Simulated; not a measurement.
Breaking the Sn1–H4 bond in BrFH2Sn (SMILES [F][SnH2][Br]) (multiplicity 1 held, fragments rigid). Energies count from the point at 1.700 Å.
Geometry at that point (charge 0, multiplicity 1):
```xyz
5

Sn    -0.821    -0.254     0.041
F     -1.533     1.436    -0.555
Br     1.642     0.046     0.070
H     -1.242    -1.377    -1.163
H     -1.388    -0.454     1.631
```

R- and RO- levels are restricted; in cc, def2 and unpolarised 6-31G sets they are followed outwards from rest. Active spaces are followed from a long bond inwards. Levels need not reach the same state.

Frozen-core correlation. Filled d and f shells under p-block atoms count as core.

Run with an electronic-structure code.  In def2 rows elements past Kr take small-core potentials, without spin–orbit coupling.

R-PBE/def2-TZVPP gives 98.56 kcal/mol for the energy at R = 5.438 Å.

Q: How do the other levels lie against it? Give each less PBE: R-r2SCAN/def2-TZVPP, R-wB97X-V/def2-TZVPP, R-MP2/def2-TZVPP, R-CCSD(T)/def2-TZVPP, SC-NEVPT2 on CASSCF(2,2)/def2-TZVPP, FIC-MRCISD+Q on CASSCF(2,2)/def2-TZVPP.

A: R-r2SCAN/def2-TZVPP 9.65; R-wB97X-V/def2-TZVPP 49.18; R-MP2/def2-TZVPP -2.33; R-CCSD(T)/def2-TZVPP -30.44; SC-NEVPT2 on CASSCF(2,2)/def2-TZVPP -25.68; FIC-MRCISD+Q on CASSCF(2,2)/def2-TZVPP -21.43 kcal/mol. 2 of 6 lie above PBE; the widest gap is to R-wB97X-V/def2-TZVPP. Restricted CCSD(T) breaks down on a bond stretched this far, where its curve tends to turn over: its value here, below both multireference levels, reflects a failure of the method and is not the bond's true energy.

Doubts at one or more of the structures used: a restricted determinant that unrestricted orbitals would lower (R-PBE/def2-TZVPP, R-r2SCAN/def2-TZVPP, R-wB97X-V/def2-TZVPP, R-MP2/def2-TZVPP, R-CCSD(T)/def2-TZVPP); other coupled-cluster roots lie near (R-CCSD(T)/def2-TZVPP).
